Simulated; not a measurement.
`[OH][SnH]([Cl])[Cl]` + `CSC` → `C[S][SnH]([Cl])[Cl]` + CH₃OH  (formal exchange of groups at the Sn–O bond)

Computed with an electronic-structure code on PBE0-D4/def2-TZVP structures; ΔE is electronic, products minus reactants. CCSD(T)/CBS is the MP2 limit (def2-TZVPP, def2-QZVPP) plus CCSD(T) − MP2 in def2-TZVPP, frozen cores. This one scheme is used for every species. Functionals use def2-TZVPP. B3LYP here is the variant with VWN-RPA as its local correlation; programs differ in this. HSE06 is defined as in plane-wave codes. def2 core potentials past Kr. For Sn outer-core shells are correlated without core-valence functions, which leaves a few kJ/mol of doubt a bond. Each species was taken in one conformer, which may not be the lowest.

`[OH][SnH]([Cl])[Cl]`:

Cartesian coordinates in Å:
```
O -0.752 1.394 0.085
Sn 0.415 -0.132 -0.167
Cl -0.718 -1.716 -1.410
Cl 0.800 -1.100 1.895
H -1.585 1.178 0.515
H 1.839 0.377 -0.917
```

`CSC`:

Cartesian coordinates in Å:
```
C 0.139 -1.210 0.627
S 0.518 0.519 0.926
C -0.121 1.228 -0.595
H -0.936 -1.365 0.513
H 0.483 -1.770 1.496
H 0.660 -1.581 -0.258
H -1.193 1.046 -0.696
H 0.048 2.304 -0.546
H 0.402 0.830 -1.467
```

`C[S][SnH]([Cl])[Cl]`:

Z-matrix (Å, degrees):
```
C
S 1 1.819
H 1 1.089 2 111.1
H 1 1.089 2 111.1 3 123.4
H 1 1.090 2 105.8 3 -118.3
Sn 2 2.361 1 98.9 3 -61.8
Cl 6 2.322 2 108.6 1 -55.9
Cl 6 2.322 2 108.6 1 56.3
H 6 1.695 2 115.4 1 -179.8
```

CH₃OH:

```xyz
6

C    -0.281    0.137    0.171
O     0.716   -0.811   -0.134
H    -0.873   -0.274    0.989
H    -0.953    0.324   -0.675
H     0.140    1.094    0.503
H     1.250   -0.471   -0.855
```

```csv
level,ΔE (kJ/mol)
PBE-D4,7.9
B3LYP-D4,6.4
HSE06-D4,5.0
BHLYP-D4,3.6
CAM-B3LYP,16.6
SCS-MP2/def2-QZVPP,16.0
MP2/CBS(def2),14.1
CCSD/CBS(def2),12.3
```

Question: What does CCSD(T)/CBS give? (An estimate is asked.)

Answer: the program gave: +12.5 kJ/mol. The listed levels differ from it by -4.6, -6.1, -7.5, -8.9, 4.1, 3.5, 1.6, -0.2 kJ/mol.

Largest T1 diagnostic among the species: 0.012.

The D4 term adds −6.7 kJ/mol with B3LYP and −4.1 kJ/mol with PBE0; it sums over pairs of atoms, weighted by their polarisabilities, and B3LYP, whose exchange is more repulsive, gets the larger term. Leaving LDA and LC-ωPBE aside and taking each functional with its dispersion term where it has one, the values, not all of them listed here, spread over 12.1 kJ/mol, from BHLYP-D4 to B97M-V. LDA lies −3.6 kJ/mol from PBE without D4.

CCSD(T)/CBS has its own doubt, a few kJ/mol and more with outer-core shells, so smaller differences from it don't rank the levels.

Wall times of runs on species here (6 to 9 atoms): PBE-D4/def2-TZVPP single point (4 runs), 1.4 to 4.8 s each on 2 to 4 threads; PBE0-D4/def2-TZVPP single point (4 runs), 1.2 to 6 s each on 2 to 4 threads; B3LYP-D4/def2-TZVPP single point (4 runs), 1.6 to 9 s each on 2 to 4 threads; CCSD(T)/def2-TZVPP single point (4 runs), 5.5 to 27 s each on 2 threads, plus one NVIDIA H100 GPU for 2 of the runs; PBE0-D4/def2-TZVP relaxation (4 runs), 6 to 54 s each on 2 to 4 threads; PBE0-D4/def2-TZVP vibrational analysis (2 runs), 29 to 67 s each on 2 threads. The processor wasn't recorded. Some GPUs were shared, so the times are rough. The program was a development build.
